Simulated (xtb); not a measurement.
Someone meant to run GFN2-xTB run with xtb 6.7.1 on C3H8N (SMILES C[C](C)N), doublet, geometry from GFN2-xTB, atoms displaced at random by about 0.06 Å a coordinate.

xtb was given this input:
```
$ xtb mol.xyz --gfn 2 --chrg 0 --uhf 1 --hess --json

# file mol.xyz
12

C     -1.25502849    -0.83188743     0.13538571
C     -0.00838627     0.01305786     0.14775334
C      1.30312586    -0.56075807    -0.14285736
N     -0.16581476     1.41553445     0.13245356
H     -0.99275585    -1.81474547     0.67563406
H     -1.50890169    -1.02428253    -0.95476339
H     -1.99380616    -0.37273127     0.68807067
H      1.42233878    -1.52281582     0.38329877
H      2.11668439     0.16860237     0.22117969
H      1.48631694    -0.76996961    -1.09542512
H      0.63931880     1.75974889    -0.45058112
H     -0.97980097     1.69511436    -0.25681345
```

Output, abridged:

```
   ID    Z sym.   atoms
    1    6 C      1-3
    2    7 N      4
    3    1 H      5-12

           -------------------------------------------------
          |                Calculation Setup                |
           -------------------------------------------------

           -------------------------------------------------
          |                 G F N 2 - x T B                 |
           -------------------------------------------------

          ...................................................
          :                      SETUP                      :
          :.................................................:
          :  # basis functions                  24          :
          :  # atomic orbitals                  24          :
          :  # shells                           16          :
          :  # electrons                        25          :
          :  max. iterations                   250          :
          :  Hamiltonian                  GFN2-xTB          :
          :  restarted?                      false          :
          :  GBSA solvation                  false          :
          :  PC potential                    false          :
          :  electronic temp.          300.0000000     K    :
          :  accuracy                    1.0000000          :
          :  -> integral cutoff          0.2500000E+02      :
          :  -> integral neglect         0.1000000E-07      :
          :  -> SCF convergence          0.1000000E-05 Eh   :
          :  -> wf. convergence          0.1000000E-03 e    :
          :  Broyden damping             0.4000000          :
          :  net charge                          0          :
          :  unpaired electrons                  1          :
          ...................................................

 iter      E             dE          RMSdq      gap      omega  full diag
   1    -13.4990994 -0.134991E+02  0.265E+00    8.14       0.0  T
   2    -13.5262154 -0.271159E-01  0.135E+00    7.92       1.0  T
   3    -13.5283606 -0.214523E-02  0.748E-01    8.18       1.0  T
   4    -13.5286272 -0.266654E-03  0.223E-01    8.02       1.0  T
   5    -13.5287062 -0.789808E-04  0.544E-02    8.03       1.0  T
   6    -13.5287064 -0.158573E-06  0.153E-02    8.04       1.9  T
   7    -13.5287069 -0.564887E-06  0.279E-03    8.04      10.3  T
   8    -13.5287070 -0.316790E-07  0.108E-03    8.04      26.7  T
   9    -13.5287070 -0.232127E-08  0.223E-04    8.04     129.2  T
[...]
         :: total energy             -13.320511202074 Eh    ::
[...]
       1    250.52    -0.51488 ( 99.84%)    -0.57889 (  0.16%)    -0.51498
   ------------------------------------------------------------------------

   temp. (K)  partition function   enthalpy   heat capacity  entropy
                                   cal/mol     cal/K/mol   cal/K/mol   J/K/mol
 298.15  VIB   1.95                  827.018      7.855      4.102
         ROT  0.479E+05              888.752      2.981     24.396
         INT  0.934E+05             1715.770     10.836     28.498
         TR   0.428E+27             1481.254      4.968     38.082
         TOT                        3197.0243    15.8045    66.5802   278.5714

       T/K    H(0)-H(T)+PV         H(T)/Eh          T*S/Eh         G(T)/Eh
   ------------------------------------------------------------------------
    298.15    0.509478E-02    0.107649E+00    0.316344E-01    0.760151E-01
   ------------------------------------------------------------------------

         :::::::::::::::::::::::::::::::::::::::::::::::::::::
         ::                  THERMODYNAMIC                  ::
         :::::::::::::::::::::::::::::::::::::::::::::::::::::
         :: total free energy         -13.244496113568 Eh   ::
         ::.................................................::
         :: total energy              -13.320511202099 Eh   ::
         :: zero point energy           0.102554693286 Eh   ::
         :: G(RRHO) w/o ZPVE           -0.026539604754 Eh   ::
         :: G(RRHO) contrib.            0.076015088532 Eh   ::
         :::::::::::::::::::::::::::::::::::::::::::::::::::::
imag cut-off (cm-1) :    5.00
 found            4  significant imaginary frequencies
 writing imag mode distorted coords to xtbhess.xyz
 for further optimization.

           -------------------------------------------------
          | TOTAL ENERGY              -13.320511202099 Eh   |
          | TOTAL ENTHALPY            -13.212861726250 Eh   |
          | TOTAL FREE ENERGY         -13.244496113568 Eh   |
          | GRADIENT NORM               0.196780701518 Eh/α |
          | HOMO-LUMO GAP               8.038870404299 eV   |
           -------------------------------------------------
########################################################################
[WARNING] Runtime exception occurred
-1- hessian_numhess: Hessian on incompletely optimized geometry!
########################################################################

normal termination of xtb
```

### Question
Find the mistake and give the fix.

### Answer
--hess was run on a geometry that wasn't optimised. The run ends without an error, but with the wrong result: -13.32051 Eh against -13.34575 Eh for the correct input (15.84 kcal/mol). Signs: gap 8.04 eV in place of 7.99 eV; gradient norm 0.197 Eh/bohr in place of 0.001 Eh/bohr. Mend: use --ohess.
```diff
-$ xtb mol.xyz --gfn 2 --chrg 0 --uhf 1 --hess --json
+$ xtb mol.xyz --gfn 2 --chrg 0 --uhf 1 --ohess --json
```
